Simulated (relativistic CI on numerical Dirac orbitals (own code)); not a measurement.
**Line list: Electric-dipole lines, At41+**

Calculated at this level of theory: Dirac-Coulomb-Breit CI, orbitals from a KLI potential per configuration, model QED (radiative potential, 1s self-energy scaled to tabulated hydrogen-like ionisation energies), unscaled Slater integrals (own radial code, finite nucleus).

CI space (outside the closed core [Ar] 3d10): 4s²4p⁶4d⁸, 4s²4p⁶4d⁷4f, 4s²4p⁵4d⁹, 4s4p⁶4d⁹, 4s²4p⁵4d⁸4f, 4s4p⁶4d⁸4f, 4s²4p⁶4d⁷5s, 4s²4p⁶4d⁶4f5s, 4s²4p⁶4d⁷5p, 4s²4p⁵4d⁸5s, 4s²4p⁶4d⁷5f, 4p⁶4d⁹4f, 4s²4p⁶4d⁶5s5p, 4s4p⁶4d⁷4f5s, 4s²4p⁵4d⁸5d, 4s²4p⁶4d⁷6p, 4s4p⁶4d⁸5p, 4s²4p⁶4d⁷6f, 4p⁶4d⁹5p, 4s²4p⁵4d⁸5g, 4s²4p⁵4d⁸6s, 4s²4p⁶4d⁷7p, 4p⁶4d⁸4f5s, 4p⁶4d¹⁰, 4p⁵4d¹⁰4f, 4p⁶4d⁹5s, 4p⁵4d¹⁰5s, 4p⁵4d⁹4f5s. Double excitations out of closed p, d and f shells are left out; levels of such configurations are missing from the list, as are those of other unlisted configurations, and high levels can miss mixing partners. These lack a partner that the ground configuration has and come out too high: 4s²4p⁵4d⁸5d, 4s²4p⁵4d⁸5g, 4s²4p⁵4d⁸6s.

| λ vac (nm) | Lower | Upper | A (s⁻¹) | E lower (Ry) | E upper (Ry) |
| --- | --- | --- | --- | --- | --- |
| 2.8948 | 4s²4p⁶4d⁸ ³F2 [8] | 4s²4p⁵4d⁹ ³D°1 [240] | 6.84e+12 | 5.4079 | 36.8877 |
| 2.9170 | 4s²4p⁶4d⁸ ³F3 [4] | 4s²4p⁵4d⁹ ¹F°3 [225] | 2.29e+12 | 2.5674 | 33.8068 |
| 2.9378 | 4s²4p⁶4d⁸ ³F3 [4] | 4s²4p⁵4d⁹ ³P°2 [224] | 2.80e+12 | 2.5674 | 33.5861 |
| 2.9686 | 4s²4p⁶4d⁸ ¹G4 [7] | 4s²4p⁵4d⁹ ¹F°3 [225] | 6.29e+12 | 3.1097 | 33.8068 |
| 2.9713 | 4s²4p⁶4d⁸ ³P2 [5] | 4s²4p⁵4d⁹ ³P°2 [224] | 3.55e+12 | 2.9171 | 33.5861 |
| 2.9873 | 4s²4p⁶4d⁸ ³P1 [6] | 4s²4p⁵4d⁹ ³P°2 [224] | 2.94e+12 | 3.0818 | 33.5861 |
| 3.0593 | 4s²4p⁶4d⁸ ³F2 [8] | 4s²4p⁵4d⁹ ³F°2 [226] | 5.37e+12 | 5.4079 | 35.1949 |
| 3.6737 | 4s²4p⁶4d⁸ ³F4 [1] | 4s²4p⁶4d⁷4f ¹F°3 [179] | 1.12e+12 | 0.0000 | 24.8051 |
| 3.6890 | 4s²4p⁶4d⁸ ³F3 [4] | 4s²4p⁶4d⁷4f ¹G°4 [213] | 7.06e+11 | 2.5674 | 27.2697 |
| 3.6979 | 4s²4p⁶4d⁸ ³F3 [4] | 4s²4p⁶4d⁷4f ³D°3 [212] | 1.02e+12 | 2.5674 | 27.2100 |
| 3.7055 | 4s²4p⁶4d⁸ ³P2 [5] | 4s²4p⁶4d⁷4f ³P°1 [216] | 2.19e+12 | 2.9171 | 27.5097 |
| 3.7184 | 4s²4p⁶4d⁸ ¹D2 [2] | 4s²4p⁶4d⁷4f ¹D°2 [181] | 6.38e+12 | 0.3332 | 24.8405 |
| 3.7212 | 4s²4p⁶4d⁸ ³F4 [1] | 4s²4p⁶4d⁷4f ³G°5 [168] | 6.23e+12 | 0.0000 | 24.4885 |
| 3.7218 | 4s²4p⁶4d⁸ ¹D2 [2] | 4s²4p⁶4d⁷4f ³D°3 [180] | 2.59e+12 | 0.3332 | 24.8178 |
| 3.7222 | 4s²4p⁶4d⁸ ³P1 [6] | 4s²4p⁶4d⁷4f ³P°0 [218] | 7.06e+12 | 3.0818 | 27.5635 |
| 3.7237 | 4s²4p⁶4d⁸ ¹D2 [2] | 4s²4p⁶4d⁷4f ¹F°3 [179] | 3.28e+12 | 0.3332 | 24.8051 |
| 3.7242 | 4s²4p⁶4d⁸ ³F4 [1] | 4s²4p⁶4d⁷4f ³D°3 [167] | 5.40e+12 | 0.0000 | 24.4690 |
| 3.7255 | 4s²4p⁶4d⁸ ³F3 [4] | 4s²4p⁶4d⁷4f ³F°3 [209] | 3.32e+12 | 2.5674 | 27.0277 |
| 3.7273 | 4s²4p⁶4d⁸ ³P2 [5] | 4s²4p⁶4d⁷4f ³D°2 [214] | 3.44e+12 | 2.9171 | 27.3653 |
| 3.7276 | 4s²4p⁶4d⁸ ³F4 [1] | 4s²4p⁶4d⁷4f ³F°4 [166] | 5.36e+12 | 0.0000 | 24.4467 |
| 3.7285 | 4s²4p⁶4d⁸ ¹G4 [7] | 4s²4p⁶4d⁷4f ¹H°5 [217] | 6.14e+12 | 3.1097 | 27.5502 |
| 3.7304 | 4s²4p⁶4d⁸ ³P1 [6] | 4s²4p⁶4d⁷4f ³P°1 [216] | 4.52e+12 | 3.0818 | 27.5097 |
| 3.7313 | 4s²4p⁶4d⁸ ³P0 [3] | 4s²4p⁶4d⁷4f ¹P°1 [195] | 6.45e+12 | 1.1080 | 25.5303 |
| 3.7331 | 4s²4p⁶4d⁸ ¹D2 [2] | 4s²4p⁶4d⁷4f ¹P°1 [178] | 6.11e+12 | 0.3332 | 24.7439 |
| 3.7430 | 4s²4p⁶4d⁸ ³F4 [1] | 4s²4p⁶4d⁷4f ³F°4 [162] | 8.80e+11 | 0.0000 | 24.3458 |
| 3.7445 | 4s²4p⁶4d⁸ ³F3 [4] | 4s²4p⁶4d⁷4f ³D°2 [208] | 3.94e+12 | 2.5674 | 26.9033 |
| 3.7481 | 4s²4p⁶4d⁸ ³F3 [4] | 4s²4p⁶4d⁷4f ³G°4 [207] | 4.87e+12 | 2.5674 | 26.8804 |
| 3.7512 | 4s²4p⁶4d⁸ ³P2 [5] | 4s²4p⁶4d⁷4f ³D°3 [212] | 5.16e+12 | 2.9171 | 27.2100 |
| 3.7526 | 4s²4p⁶4d⁸ ³P1 [6] | 4s²4p⁶4d⁷4f ³D°2 [214] | 2.65e+12 | 3.0818 | 27.3653 |
| 3.7557 | 4s²4p⁶4d⁸ ³F3 [4] | 4s²4p⁶4d⁷4f ³H°4 [206] | 5.54e+11 | 2.5674 | 26.8310 |
| 3.7605 | 4s²4p⁶4d⁸ ³F2 [8] | 4s²4p⁶4d⁷4f ³G°3 [222] | 6.16e+12 | 5.4079 | 29.6402 |
| 3.7703 | 4s²4p⁶4d⁸ ³P2 [5] | 4s²4p⁶4d⁷4f ³S°1 [210] | 2.73e+12 | 2.9171 | 27.0869 |
| 3.7718 | 4s²4p⁶4d⁸ ¹G4 [7] | 4s²4p⁶4d⁷4f ¹G°4 [213] | 5.27e+12 | 3.1097 | 27.2697 |
| 3.8100 | 4s²4p⁶4d⁸ ¹G4 [7] | 4s²4p⁶4d⁷4f ³F°3 [209] | 2.46e+12 | 3.1097 | 27.0277 |
| 3.8254 | 4s²4p⁶4d⁸ ³P1 [6] | 4s²4p⁶4d⁷4f ³D°2 [208] | 1.54e+12 | 3.0818 | 26.9033 |
| 3.8630 | 4s²4p⁶4d⁸ ¹S0 [9] | 4s²4p⁶4d⁷4f ¹P°1 [223] | 4.23e+12 | 6.3541 | 29.9437 |
| 4.0136 | 4s²4p⁶4d⁸ ³F2 [8] | 4s²4p⁶4d⁷4f ³F°2 [221] | 2.69e+12 | 5.4079 | 28.1125 |
| 4.4697 | 4s²4p⁶4d⁷4f ⁵H°7 [29] | 4s²4p⁵4d⁸4f ³H6 [320] | 1.57e+12 | 19.0829 | 39.4707 |
| 4.4782 | 4s²4p⁶4d⁷4f ⁵I°8 [25] | 4s²4p⁵4d⁸4f ⁵H7 [312] | 1.70e+12 | 18.9281 | 39.2772 |
| 4.4821 | 4s²4p⁶4d⁷4f ³I°7 [18] | 4s²4p⁵4d⁸4f ³H6 [294] | 1.91e+12 | 18.4030 | 38.7342 |
| 4.6022 | 4s²4p⁶4d⁷4f ³H°6 [23] | 4s²4p⁵4d⁸4f ³G5 [290] | 8.29e+11 | 18.8541 | 38.6550 |
| 4.7520 | 4s²4p⁶4d⁷4f ⁵G°6 [16] | 4s²4p⁵4d⁸4f ³H6 [256] | 8.97e+11 | 18.3080 | 37.4844 |
| 4.7707 | 4s²4p⁶4d⁷4f ⁵I°8 [25] | 4s²4p⁵4d⁸4f ⁵I8 [269] | 9.27e+11 | 18.9281 | 38.0292 |
| 4.7780 | 4s²4p⁶4d⁷4f ³I°7 [18] | 4s²4p⁵4d⁸4f ³I7 [255] | 9.77e+11 | 18.4030 | 37.4753 |
| 4.7858 | 4s²4p⁶4d⁷4f ⁵H°7 [29] | 4s²4p⁵4d⁸4f ⁵H7 [274] | 7.58e+11 | 19.0829 | 38.1239 |

Terms are leading LS components. Brackets give the number of a level in order of energy, since labels repeat. The list gives strong lines, with weight on those to low levels, without lines whose two gauges differ by over a factor of 2.5, among the lowest 400 of 5120 levels, so that lines to higher ones, which can be the strongest, are missing. Levels whose partners in the same complex of configurations lie outside the list can be far off, and so can their lines. Rates are taken at the computed energies, electric ones in the length gauge.

At this charge energies of transitions that change n are usually good to better than 1 %, and those within a shell (Δn = 0) to a few per cent.

Task: From the table, what is the radiative lifetime of 4s²4p⁵4d⁹ ³P°2?

Result: The listed rates from this level add up to about 9.29e+12 s⁻¹, 100 % of its decay; with all channels τ = 1.07e-13 s.

LS names give the leading component of a level, which can be under half, so a name can repeat, a term be missing and a line seem to break the LS rules.

The run behind this took 4.8 s of wall time on one thread of Intel Xeon 6975P-C (Granite Rapids). The host was shared with other jobs.
